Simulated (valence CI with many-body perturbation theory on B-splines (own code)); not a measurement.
Cn¹⁰⁷⁺: input, log and results

Calculated by relativistic CI+MBPT: three valence electrons over a frozen Dirac-Fock core [He], radial functions for each j: 11 s, 11 p, 9 d, 7 f, 5 g, 2 h, 1 i, with the one-electron correlation potential Σ1 (screened to all orders), the two-electron term Σ2, the three-electron term Σ3, Breit, model QED; selected single and double excitations, second order for the rest (own B-spline code, finite nucleus).

Command, and the settings that its task file holds:

```sh
python run_cv.py task.json out
```

```
atom Cn  Z=112  mass_number=285  rms_radius_fm=6.0716
core [He]
valence 2s2 2p1
avg = 1
basis = L
breit = 1
cap = 40000
capref = 1200
cscale = 1
de = 0.0
dress = 0
eps = 2e-08
h = 0.27
hh = 1
l2 = 3
lcore = 6
maxit = 60
n2 = 5
natural = 1
nlev = 60
nno = [7, 7, 6, 5, 4, 2, 1]
nroot = 26
nsp = [4, 4, 3, 2, 1, 0, 0]
pt2 = 1
qed = 1
rpa = 1
s1 = 1
s2 = 1
s3 = 1
screen = 1
tol = 2e-05
```

It took 3.2 min on 1 thread of Intel(R) Xeon(R) Platinum 8259CL CPU @ 2.50GHz (Skylake/Cascade Lake) (shared host).

Log. The first blocks belong to the next ion, which gives the ionisation energy. Fields: 2J, parity (1 odd), roots, reference size, generating configurations, candidates as configurations/state functions, variational space P, stored matrix elements, Davidson steps; e2 is the range of second-order energies in hartree. The first line gives the box (bohr), its intervals, the orbitals and the steps of their self-consistent field. Window is the range of levels sought, series limit the energy at which the first omitted orbital would enter, core excitation an estimate of the first excitation out of the core, left out the lowest levels not solved, and shifts from estimates the range by which levels moved from their first estimate, all in cm⁻¹.

```
rmax 0.8 intervals 51 orbitals 81 references ['2s2 2p', '2s 2p2', '2p3'] scf 2 t 0.6
2J=0 par=0 roots 2 ref 18 generators 2 cand 364/364 P 360/360 nnz 0 it 0
2J=0 par=0 roots 2 ref 18 generators 2 cand 22/22 P 368/368 nnz 0 it 0
   second order: generators 2 cand 14/14 e2 -0.00000 -0.00000
2J=0 par=1 roots 2 ref 16 generators 3 cand 314/314 P 305/305 nnz 0 it 0
2J=0 par=1 roots 2 ref 16 generators 3 cand 25/25 P 316/316 nnz 0 it 0
   second order: generators 3 cand 14/14 e2 -0.00000 -0.00000
2J=2 par=1 roots 2 ref 41 generators 2 cand 828/828 P 760/760 nnz 0 it 0
2J=2 par=1 roots 2 ref 41 generators 2 cand 109/109 P 809/809 nnz 0 it 0
   second order: generators 2 cand 60/60 e2 -0.00000 -0.00000
reference levels 513, estimated 410, window 347053171 1/cm; series limit 376247846, core excitation 1252629911
2J=1 par=1 roots 15 ref 48 generators 14 cand 6906/9891 P 5373/8000 nnz 5.5e+06 it 5
2J=1 par=1 roots 15 ref 48 generators 16 cand 4205/5692 P 6470/9747 nnz 8.1e+06 it 4
   second order: generators 20 cand 4866/6738 e2 -0.00001 -0.00000
2J=1 par=0 roots 16 ref 50 generators 15 cand 6849/9853 P 5300/8000 nnz 5.6e+06 it 5
2J=1 par=0 roots 16 ref 50 generators 17 cand 4318/5793 P 6455/9851 nnz 8.3e+06 it 5
   second order: generators 18 cand 3163/3942 e2 -0.00001 -0.00000
2J=3 par=1 roots 21 ref 72 generators 17 cand 13535/28119 P 4155/7997 nnz 5.9e+06 it 4
2J=3 par=1 roots 21 ref 72 generators 18 cand 12384/26156 P 8820/18750 nnz 2.8e+07 it 5
   second order: generators 25 cand 7719/15403 e2 -0.00001 -0.00000
2J=3 par=0 roots 19 ref 70 generators 14 cand 12404/25133 P 4093/7998 nnz 6e+06 it 4
2J=3 par=0 roots 19 ref 70 generators 14 cand 10227/20845 P 8299/17466 nnz 2.4e+07 it 5
   second order: generators 20 cand 7077/13788 e2 -0.00001 -0.00000
2J=5 par=0 roots 14 ref 66 generators 13 cand 13100/33384 P 3777/7997 nnz 6.1e+06 it 4
2J=5 par=0 roots 14 ref 66 generators 13 cand 11230/29093 P 7771/18792 nnz 3e+07 it 5
   second order: generators 18 cand 8376/21138 e2 -0.00002 -0.00000
2J=5 par=1 roots 12 ref 62 generators 11 cand 13052/32253 P 3758/8000 nnz 6.2e+06 it 4
2J=5 par=1 roots 12 ref 62 generators 12 cand 11161/27955 P 7547/18038 nnz 2.9e+07 it 5
   second order: generators 14 cand 8562/21688 e2 -0.00001 -0.00000
2J=7 par=1 roots 5 ref 43 generators 7 cand 9935/27328 P 3420/8000 nnz 6.9e+06 it 4
...
2J=9 par=0 roots 2 ref 23 generators 3 cand 3703/10496 P 2394/6099 nnz 5.7e+06 it 4
   second order: generators 4 cand 4381/12109 e2 -0.00001 -0.00000
2J=9 par=1 roots 1 ref 20 generators 1 cand 3288/8448 P 2056/4471 nnz 2.5e+06 it 3
2J=9 par=1 roots 1 ref 20 generators 1 cand 2476/6497 P 2446/5554 nnz 4.2e+06 it 4
   second order: generators 2 cand 4258/11923 e2 -0.00001 -0.00001
2J=11 par=1 roots 1 ref 8 generators 1 cand 2476/6611 P 1447/3668 nnz 3.1e+06 it 4
2J=11 par=1 roots 1 ref 8 generators 1 cand 2176/5451 P 1582/4170 nnz 4.2e+06 it 4
   second order: generators 2 cand 2925/7028 e2 -0.00000 -0.00000
left out: unestimated 444819733, estimated 372687407, shifts from estimates -38 to 28
operators 0.3
```

The Davidson iterations converged.

No measured spectrum was set against this ion. As an estimate, large intervals hold to a few tenths of a per cent, small ones and those within an open d or f shell to about a per cent. The start configuration was taken from a lighter ion of the sequence.

- Valence energy: -5975.026 hartree
- Ionisation energy: 53328 eV
- Reference configurations for the orbitals: 2s2 2p, 2s 2p2, 2p3
- Radial orbitals: 81
- Box radius: 0.7804 bohr
- Largest variational space: 18792
- Lowest levels: (2s^2 2p1/2) J=1/2 0.0, (2s 2p1/2^2) J=1/2 37.1, (2s^2 2p3/2) J=3/2 841.2, (2s 2p1/2 2p3/2) J=3/2 [a] 864.2, (2s 2p1/2 2p3/2) J=5/2 866.7, (2s 2p1/2 2p3/2) J=3/2 [b] 878.0, (2s 2p1/2 2p3/2) J=1/2 878.5, (2p1/2^2 2p3/2) J=3/2 915.2, (2s 2p3/2^2) J=5/2 1708.1, (2s 2p3/2^2) J=1/2 1723.2, (2s 2p3/2^2) J=3/2 1723.5, (2p1/2 2p3/2^2) J=3/2 1748.6, (2p1/2 2p3/2^2) J=5/2 1749.4, (2p1/2 2p3/2^2) J=1/2 1758.1 Ry

Levels are named by their leading jj configuration (3d3/2^4 stands for four electrons in 3d with j = 3/2), which in mixed levels can hold well under half, so a name can repeat and another be missing. Letters in brackets count levels of one name in rising energy.
